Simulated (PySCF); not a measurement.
Electrostatic solvation of a mixed set.

All values: CAM-B3LYP/def2-SVPD (PySCF, non-relativistic), each on one gas-phase PBE0-D3(BJ)/def2-SVP geometry that isn't relaxed in the solvent. The solvent is an IEF-PCM continuum (van der Waals radii × 1.2). Specific hydrogen bonds and non-electrostatic terms are outside this model.

Task: Order them by E(solvent) − E(gas) in chloroform (ε = 4.711), most negative first (kcal/mol).
A. `CC(C)(C)N=C=O` (tert-butyl isocyanate)
B. `[F:1][CH2:2][AlH2-:3][n+:4]1[cH:5][cH:6][cH:7][cH:8][cH:9]1` with F1–C2–Al3–N4 179°, C2–Al3–N4–C5 -83°
C. `[N:1]#[C:2][C@H:3]1[CH2:4][CH2:5][O:6][BH:7][O:8]1` with C2–C3–C4–C5 71°, C3–C4–C5–O6 53°, C4–C5–O6–B7 -29°, C5–O6–B7–O8 1°
D. `[CH3:1][O:2][C:3]1=[N:4][CH2:5][CH2:6][CH2:7]1` with C1–O2–C3–N4 -1°, C3–N4–C5–C6 15°, N4–C5–C6–C7 -23°, C5–C6–C7–C3 21°, O2–C3–C7–C6 167°
E. `[CH3:1][C:2](=[O:3])[N:4]=[C:5]([CH3:6])[CH3:7]` with C1–C2–N4–C5 117°

Result: B (-9.0), C (-6.0), E (-5.8), D (-3.3), A (-2.9).

| SMILES | charge | ΔE (kcal/mol) | polarisation term (kcal/mol) | HOMO shift (eV) | dipole gas (D) | dipole solvent (D) | atoms | lowest singlet, gas (eV) | lowest singlet, solvent (eV) |
| --- | --- | --- | --- | --- | --- | --- | --- | --- | --- |
| F[CH2][AlH2-][n+]1ccccc1 | 0 | -9.0 | -10.3 | -0.31 | 9.23 | 10.77 | 18 | 4.54 | 5.33 |
| N#C[C@H]1CCOBO1 | 0 | -6.0 | -6.9 | +0.20 | 3.98 | 4.85 | 14 | 7.46 | 7.47 |
| CC(=O)N=C(C)C | 0 | -5.8 | -6.7 | -0.16 | 3.80 | 4.73 | 16 | 4.70 | 4.85 |
| COC1=NCCC1 | 0 | -3.3 | -3.7 | -0.07 | 1.01 | 1.36 | 16 | 6.49 | 6.58 |
| CC(C)(C)N=C=O | 0 | -2.9 | -3.3 | -0.01 | 3.37 | 4.03 | 16 | 6.45 | 6.47 |

The polarisation term is half the interaction of the solute with the induced surface charges. Singlets are vertical TDDFT energies (frozen core, non-equilibrium response), the lowest in each medium.

Timing: 10 timed runs behind this (TDDFT CAM-B3LYP/def2-SVPD; inputs of 14 to 18 atoms) took 25 s to 8.7 min of wall time each (median 40 s), on one thread of various Arm Neoverse and Intel Xeon processors. The hosts were shared with other jobs.
